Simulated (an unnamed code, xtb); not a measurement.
Isomers of C4H6B2S in order of energy

4 gas-phase structures of C4H6B2S, from a drawn sample of its isomers (lower ones may exist). Each was relaxed with GFN2-xTB:

A. `Bc1csc(B)c1`, a singlet
B. `Bc1ccc(B)s1`, a singlet
C. `Bc1cscc1B`, a singlet
D. `Bc1ccsc1B`, a singlet

**Question.** Which do you expect lowest at r2SCAN-D4/def2-SVP, and how would the others follow?

**Answer.** Calculated order at r2SCAN-D4/def2-SVP: B (0.0), A (9.5), D (19.9), C (33.6) kJ/mol.

Energies above the lowest of each column, in kJ/mol; the last columns are at PBE-D3(BJ)/def2-SVP geometries:

| structure | GFN2-xTB | HF/STO-3G | r2SCAN-D4/def2-SVP | PBE-D3(BJ)/def2-SVP | CCSD(T)/def2-SVP + ΔMP2/def2-TZVPP |
| --- | --- | --- | --- | --- | --- |
| B | 0.0 | 3.2 | 0.0 | 0.0 | 0.0 |
| A | 6.1 | 0.0 | 9.5 | 9.0 | 7.2 |
| D | 14.1 | 17.5 | 19.9 | 18.5 | 16.4 |
| C | 21.0 | 17.5 | 33.6 | 31.6 | 26.2 |

CCSD(T)/def2-SVP + ΔMP2/def2-TZVPP puts B lowest; HF/STO-3G picks A. Flexible structures stand in one conformer each, not always the lowest. ΔMP2 is the change of the MP2 energy from the smaller to the larger basis.

Over these structures GFN2-xTB departs from r2SCAN-D4/def2-SVP by 3.7 kJ/mol on average once a common shift is removed. The r2SCAN-D4/def2-SVP energy: about 2.2 s on a shared host (unnamed code).

Hardware used for the timed runs behind this: 2 threads of Intel Xeon Platinum 8375C (Ice Lake). The machines were shared with other jobs.
